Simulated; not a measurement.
`N[SiH2][CH2][GeH3]` + `O=C[SeH]` → `O=C[Se][GeH3]` + `C[SiH2]N`  (ligand exchange at a Ge–C bond)

Calculated with an electronic-structure code (gas phase, PBE0-D4/def2-TZVP geometries, no zero-point term in ΔE). CCSD(T)/CBS adds triple-zeta CCSD(T) − MP2 to the extrapolated MP2 energy (def2 sets, frozen cores). For Ge, Se outer-core shells are correlated without core-valence functions, which leaves a few kJ/mol of doubt a bond. Scalar relativity is left out up to krypton. Each species was taken in one conformer, which may not be the lowest.

`N[SiH2][CH2][GeH3]`:

Z-matrix (Å, degrees):
```
Si
C 1 1.872
N 1 1.718 2 115.9
H 1 1.489 2 108.9 3 120.9
H 1 1.488 2 107.6 3 -119.6
Ge 2 1.957 1 113.2 3 48.6
H 2 1.095 1 109.2 3 169.5
H 2 1.094 1 110.6 3 -72.7
H 3 1.006 1 121.3 2 -77.1
H 3 1.006 1 121.5 2 73.7
H 6 1.540 2 111.1 1 165.3
H 6 1.539 2 110.2 1 -74.3
H 6 1.541 2 110.1 1 45.1
```

`O=C[SeH]`:

Z-matrix (Å, degrees):
```
C
O 1 1.189
Se 1 1.928 2 123.0
H 1 1.105 2 124.0 3 -180.0
H 3 1.469 1 93.4 2 179.9
```

`O=C[Se][GeH3]`:

```xyz
8

O    -0.495   -1.169   -1.391
C     0.359   -0.391   -1.694
Se    1.106    0.944   -0.533
Ge   -0.260    0.316    1.300
H     0.819   -0.357   -2.698
H     0.044   -1.136    1.675
H    -1.729    0.516    0.920
H     0.158    1.277    2.421
```

`C[SiH2]N`:

Cartesian coordinates in Å:
```
C -0.197 0.388 1.330
Si -0.411 0.200 -0.520
N 0.748 -0.783 -1.327
H -0.982 1.029 1.743
H 0.768 0.839 1.572
H -0.254 -0.581 1.834
H -0.340 1.551 -1.140
H -1.747 -0.404 -0.779
H 1.687 -0.453 -1.478
H 0.726 -1.785 -1.234
```

| level | ΔE (kJ/mol) |
| --- | --- |
| MP2/def2-QZVPP | -76.2 |
| HF/CBS(def2) | -80.9 |

Q: What does CCSD(T)/CBS give? (Estimate.)

A: the program gave: -73.8 kJ/mol. The listed levels differ from it by -2.4, -7.1 kJ/mol.

Largest T1 diagnostic among the species: 0.015.

In def2-TZVPP, CCSD(T) changes the Hartree–Fock value by +9.4 kJ/mol (the triples alone add −0.2 kJ/mol) and MP2 changes it by +6.1 kJ/mol.

CCSD(T)/CBS has its own doubt, a few kJ/mol and more with outer-core shells, so smaller differences from it don't rank the levels.

Wall times of runs on species here (5 to 13 atoms): PBE0-D4/def2-TZVPP single point (4 runs), 2.5 to 3.4 s each on 2 to 4 threads; MP2/def2-QZVPP single point (4 runs), 16 to 34 s each on 2 to 4 threads; PBE0-D4/def2-TZVP relaxation (4 runs), 20 to 55 s each on 2 to 4 threads; PBE0-D4/def2-TZVP vibrational analysis (2 runs), 69 to 96 s each on 2 threads; CCSD(T)/def2-TZVPP single point (4 runs), 36 s to 3.9 min each on 2 to 4 threads. They ran on Arm Neoverse N1 or Arm Neoverse V2 (where recorded). Some hosts were shared with other jobs. The program was a development build.
